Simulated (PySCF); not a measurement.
## Nonlinear optical response: 3-phenylpropionitrile (SMILES N#CCCc1ccccc1)

Geometry (Å), atoms numbered from 1 in this order:
```xyz
19

N    -2.954    1.528    0.367
C    -2.705    0.412    0.185
C    -2.376   -0.984   -0.078
C    -1.265   -1.153   -1.128
C     0.062   -0.602   -0.679
C     0.392    0.740   -0.896
C     1.603    1.257   -0.439
C     2.502    0.438    0.242
C     2.184   -0.901    0.464
C     0.972   -1.414    0.007
H    -2.074   -1.453    0.873
H    -3.296   -1.492   -0.409
H    -1.582   -0.670   -2.065
H    -1.170   -2.229   -1.339
H    -0.310    1.390   -1.423
H     1.845    2.307   -0.617
H     3.453    0.842    0.597
H     2.885   -1.551    0.994
H     0.729   -2.467    0.180
```

Level of theory: PySCF 2.14.0, quadratic response CAM-B3LYP/aug-cc-pVDZ first hyperpolarisability, Taylor convention, gas phase. Geometry: PBE0-D3(BJ)/def2-SVP.

(1) What is the first hyperpolarisability, and how does it disperse?

(2) Which lowest excitations, dipole and polarisabilities go with it?

Results:

(1) In au, Taylor convention; the vector part is βᵢ = ⅓ Σⱼ (βᵢⱼⱼ + βⱼᵢⱼ + βⱼⱼᵢ); β∥ is 3/5 of the vector part along the dipole, the dipole points from − to +:
| process | λ (nm) | β vector norm | β∥ | β HRS | depolarisation ratio |
| --- | --- | --- | --- | --- | --- |
| static β(0;0,0) | ∞ | 43.5 | -24.9 | 19.8 | 3.84 |
| second harmonic β(−2ω;ω,ω) | 1907 | 45.9 | -26.4 | 20.9 | 3.82 |
| Pockels β(−ω;ω,0) | 1907 | 44.2 | -25.4 | – | – |
| second harmonic β(−2ω;ω,ω) | 1064 | 52.0 | -30.4 | 23.9 | 3.75 |
| Pockels β(−ω;ω,0) | 1064 | 46.0 | -26.6 | – | – |

(2) S1 5.39 eV (f = 0.000); S2 6.01 eV (f = 0.025); S3 6.41 eV (f = 0.015); dipole 3.87 D; isotropic α 107.0 au static, 107.4 au at 1907 nm, 108.2 au at 1064 nm, 108.5 au at 953.5 nm, 112.0 au at 532 nm.

Cost: the PySCF run behind this (19 atoms in its input) took 2.7 min of wall time on one thread of Intel Xeon at 2.7 GHz, with a peak memory of 1.7 GiB. The host was shared with other jobs, which can slow a run.
